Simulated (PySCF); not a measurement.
Stepwise substitution at one centre (Sn Cl-OCH3). Isolated molecules, 0 K electronic values unless said otherwise. One relaxed conformer stands for each flexible species; it need not be the lowest. Strings in code marks are SMILES.

The numbers are results of TPSSh-D3(BJ)/def2-TZVP // PBE0-D3(BJ)/def2-SVP run with PySCF, not measurements. All candidates: neutral, multiplicity 1. Delta-SCF ions had no search for a lower state. Excitations are Tamm–Dancoff values on a coarser integration grid. The basis has no diffuse functions, so Rydberg states are missing or too high.

```json
{
 "vertical ionisation energy (Delta-SCF)": "9.13 eV",
 "LUMO": "-2.08 eV",
 "S1 excitation (TDA)": "4.45 eV"
}
```

### Question
Identify which member has these values.
A) `C[O][Sn]([Cl])([Cl])[Cl]`
B) `C[O][Sn]([Cl])([Cl])[O]C` (C–O–Sn–Cl torsion 65°, Cl–Sn–O–C torsion -168°)
C) `C[O][Sn]([O]C)([O]C)[O]C`
D) `C[O][Sn]([Cl])([O]C)[O]C`

### Answer
C, `C[O][Sn]([O]C)([O]C)[O]C`. The others give `C[O][Sn]([Cl])([Cl])[O]C` (C–O–Sn–Cl torsion 65°, Cl–Sn–O–C torsion -168°): 9.87 eV, -3.01 eV, 4.09 eV; `C[O][Sn]([Cl])([Cl])[Cl]`: 10.44 eV, -3.48 eV, 3.89 eV; `C[O][Sn]([Cl])([O]C)[O]C`: 9.50 eV, -2.54 eV, 4.34 eV
